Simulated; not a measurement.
Results of a calculation; reference values are marked as such.
Ionisation ladder of ytterbium, from Yb44+ to Yb65+. Each ion is in the ground configuration listed by NIST, and IE = E(next ion) - E(this ion). Level of theory: scalar-relativistic Kohn-Sham, PBE, spin-polarised, spherical densities, finite nucleus; open shells are filled with parallel spins first (spin-orbit coupling, left out, can overturn this in heavy ions); Fermi nuclear charge, rms radius 5.3108 fm (a radial shooting solver on a logarithmic mesh with Libxc functionals).

\begin{tabular}{lrrrrrr}
species & configuration & IE, Delta-SCF (eV) & <r> HOMO (bohr) & IE, NIST (eV) & kind & error (eV) \\ \hline
Yb44+ & [Ar] 3d8 & 3698.9 & 0.187 & 3677 & theory & +21.9 \\
Yb45+ & [Ar] 3d7 & 3817.9 & 0.185 & 3805 & theory & +12.9 \\
Yb46+ & [Ar] 3d6 & 3937.6 & 0.184 & 3929 & theory & +8.6 \\
Yb47+ & [Ar] 3d5 & 4093.1 & 0.182 & 4051 & theory & +42.1 \\
Yb48+ & [Ar] 3d4 & 4218.2 & 0.180 & 4238 & theory & -19.8 \\
Yb49+ & [Ar] 3d3 & 4344.3 & 0.179 & 4364 & theory & -19.7 \\
Yb50+ & [Ar] 3d2 & 4471.2 & 0.178 & 4502 & theory & -30.8 \\
Yb51+ & [Ar] 3d1 & 4598.7 & 0.176 & 4630 & theory & -31.3 \\
Yb52+ & [Ar] & 5073.5 & 0.198 & 4988 & theory & +85.5 \\
Yb53+ & [Ne] 3s2 3p5 & 5185.5 & 0.197 & 5101 & theory & +84.5 \\
Yb54+ & [Ne] 3s2 3p4 & 5295.8 & 0.196 & 5224 & theory & +71.8 \\
Yb55+ & [Ne] 3s2 3p3 & 5441.9 & 0.195 & 5339 & theory & +102.9 \\
Yb56+ & [Ne] 3s2 3p2 & 5556.7 & 0.194 & 5731 & theory & -174.3 \\
Yb57+ & [Ne] 3s2 3p1 & 5669.7 & 0.193 & 5860 & theory & -190.3 \\
Yb58+ & [Ne] 3s2 & 6130.9 & 0.197 & 6111 & theory & +19.9 \\
Yb59+ & [Ne] 3s1 & 6254.6 & 0.196 & 6236 & theory & +18.6 \\
Yb60+ & [Ne] & 14117.1 & 0.0727 & 13784 & theory & +333.1 \\
Yb61+ & [He] 2s2 2p5 & 14425.2 & 0.0722 & 14093 & theory & +332.2 \\
Yb62+ & [He] 2s2 2p4 & 14728.1 & 0.0718 & 14435 & theory & +293.1 \\
Yb63+ & [He] 2s2 2p3 & 15138.2 & 0.0712 & 14752 & theory & +386.2 \\
Yb64+ & [He] 2s2 2p2 & 15455.8 & 0.0708 & 16191 & theory & -735.2 \\
Yb65+ & [He] 2s2 2p1 & 15768.1 & 0.0704 & 16570 & theory & -801.9 \\
\end{tabular}

Reference values: NIST Atomic Spectra Database (exp. = measured, semi-emp. = semi-empirical, theory = theoretical value adopted there). The ionisation energy per charge of the ion left behind rises most, in proportion, at Yb60+ ([Ne]), from 104.24 to 231.43 eV. Open shells are spherical and high-spin; term and fine-structure splittings are not resolved. Spin-orbit splitting is averaged out at the scalar-relativistic level.

Timing: 23 timed runs behind this needed 0.06 to 0.14 s of wall time each (median 0.11 s), on one thread (processor not recorded).
